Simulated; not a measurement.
## Molecular dynamics of LiH13O7

Input:

```yaml
crystal:
  lattice:
    - [5.637839, 0.0, 0.0]
    - [0.0, 5.637839, 0.0]
    - [0.0, 0.0, 5.637839]
  atoms:
    - { symbol: O, position: [0.12997741, 0.61037923, 0.24608868] }
    - { symbol: H, position: [0.24076874, 0.50246957, 0.33480674] }
    - { symbol: H, position: [0.04628715, 0.70069359, 0.37135446] }
    - { symbol: O, position: [0.80680508, 0.77631764, 0.53987144] }
    - { symbol: H, position: [0.78080222, 0.61528083, 0.60497883] }
    - { symbol: H, position: [0.71130514, 0.7803048, 0.39178093] }
    - { symbol: O, position: [0.55716912, 0.03565978, 0.18281606] }
    - { symbol: H, position: [0.65035122, 0.11052033, 0.04524193] }
    - { symbol: H, position: [0.52535727, 0.16517899, 0.30133464] }
    - { symbol: O, position: [0.24271932, 0.30764988, 0.92256169] }
    - { symbol: H, position: [0.30222384, 0.31140774, 0.74625261] }
    - { symbol: H, position: [0.31037488, 0.16454796, 0.99801565] }
    - { symbol: O, position: [0.61850885, 0.59480766, 0.00826488] }
    - { symbol: H, position: [0.56299199, 0.74967009, 0.07002812] }
    - { symbol: H, position: [0.46903933, 0.4963679, -0.00472016] }
    - { symbol: O, position: [0.75710355, 0.19575217, 0.79031552] }
    - { symbol: H, position: [0.81008216, 0.04651551, 0.71499355] }
    - { symbol: H, position: [0.62489093, 0.25865985, 0.67724502] }
    - { symbol: Li, position: [0.93911186, 0.44332854, 0.01199493] }
    - { symbol: O, position: [0.43649694, 0.36706773, 0.52363898] }
    - { symbol: H, position: [0.47178608, 0.53277724, 0.56452123] }
basis:
  ecutwfc: 420.0
kpoints:
  mp_grid: { grid: [1, 1, 1] }
hamiltonian:
  xc: lda
scf:
  occupations: { method: fermi_dirac, width: 0.05 }
  lower_state_search: "off"
md:
  timestep: 0.5
  n_steps: 300
  ensemble: nvt_langevin
  temperature: 1500.0
  initial_velocities: maxwell_boltzmann
  seed: 754754
  friction: 0.02
```

Launched with:

```bash
$ dft run input.yaml --threads 1 --pin off --max-ram 3072MiB --backend cpu --events-out ev --progress --plain --runs-dir out
```

It starts from a partly relaxed structure (largest force component 0.49 eV/Å).

Output, in part (step lines):

```
md step     0: t =     0.00 fs  T =  1428.6 K  F+E_penalty+E_count = -4296.01948519 eV  E_kin = 3.877800 eV  (9 SCF iters)
md step     1: t =     0.50 fs  T =  1336.4 K  F+E_penalty+E_count = -4295.91547419 eV  E_kin = 3.627476 eV  (8 SCF iters)
md step     2: t =     1.00 fs  T =  1305.5 K  F+E_penalty+E_count = -4295.59375757 eV  E_kin = 3.543752 eV  (8 SCF iters)
md step     3: t =     1.50 fs  T =  1203.4 K  F+E_penalty+E_count = -4295.16683141 eV  E_kin = 3.266613 eV  (8 SCF iters)
md step     4: t =     2.00 fs  T =   996.6 K  F+E_penalty+E_count = -4294.86868878 eV  E_kin = 2.705311 eV  (8 SCF iters)
md step     5: t =     2.50 fs  T =   982.0 K  F+E_penalty+E_count = -4294.84061279 eV  E_kin = 2.665566 eV  (7 SCF iters)
md step     6: t =     3.00 fs  T =  1033.8 K  F+E_penalty+E_count = -4295.02314627 eV  E_kin = 2.806189 eV  (7 SCF iters)
md step     7: t =     3.50 fs  T =  1110.0 K  F+E_penalty+E_count = -4295.21741489 eV  E_kin = 3.012926 eV  (7 SCF iters)
[... lines left out ...]
md step   300: t =   150.00 fs  T =  1491.8 K  F+E_penalty+E_count = -4294.11067004 eV  E_kin = 4.049431 eV  (8 SCF iters)
```

The steps, from the saved trajectory:

| time (fs) | T (K) | potential energy less start (eV) |
| --- | --- | --- |
| 0.0 | 1429 | 0.000 |
| 5.0 | 1086 | 1.070 |
| 10.0 | 1090 | 1.284 |
| 15.0 | 821 | 1.709 |
| 20.0 | 672 | 1.938 |
| 25.0 | 585 | 2.664 |
| 30.0 | 815 | 2.087 |
| 35.0 | 946 | 2.070 |
| 40.0 | 934 | 2.556 |
| 45.0 | 720 | 3.010 |
| 50.0 | 880 | 2.499 |
| 55.0 | 706 | 2.580 |
| 60.0 | 979 | 2.408 |
| 65.0 | 1143 | 2.556 |
| 70.0 | 1537 | 1.904 |
| 75.0 | 1198 | 2.229 |
| 80.0 | 1193 | 2.278 |
| 85.0 | 1096 | 2.324 |
| 90.0 | 933 | 2.873 |
| 95.0 | 1094 | 3.044 |
| 100.0 | 1363 | 2.204 |
| 105.0 | 1132 | 2.440 |
| 110.0 | 1237 | 2.059 |
| 115.0 | 957 | 2.375 |
| 120.0 | 1148 | 2.189 |
| 125.0 | 1174 | 2.242 |
| 130.0 | 1304 | 1.927 |
| 135.0 | 1155 | 2.172 |
| 140.0 | 1099 | 2.354 |
| 145.0 | 1625 | 1.740 |
| 150.0 | 1492 | 1.909 |

The run went to its last step. The mean temperature of the second half is 20 % below the set value. A run of 0.15 ps of so small a system gives no equilibrium averages. Limits of this set-up: coarse k mesh.

Mean squared displacements from the first frame to the last, about the centre of mass: O 0.14 Å², H 0.62 Å², Li 0.00 Å².

Last frame:

```xyz
21
Lattice="5.6378 0.0000 0.0000 0.0000 5.6378 0.0000 0.0000 0.0000 5.6378" Properties=species:S:1:pos:R:3
O -0.012 2.772 1.833
H 0.712 2.299 2.328
H -0.759 3.153 2.431
O 4.121 3.896 3.403
H 4.022 3.429 4.311
H 4.666 4.793 3.243
O 2.905 -0.197 0.842
H 3.654 0.360 0.343
H 2.683 0.321 1.655
O 1.007 1.272 4.941
H 1.777 1.487 4.293
H 1.619 0.788 5.675
O 3.090 2.932 0.326
H 2.811 3.940 0.657
H 2.362 3.034 -0.311
O 4.193 0.998 4.471
H 5.087 0.824 4.175
H 3.466 1.170 3.693
Li 4.994 2.070 0.083
O 2.283 1.406 2.821
H 2.659 2.321 2.466
```

Run time: 4.9 min on 1 thread of Arm Neoverse N1, on a shared host, peak memory 0.31 GiB.
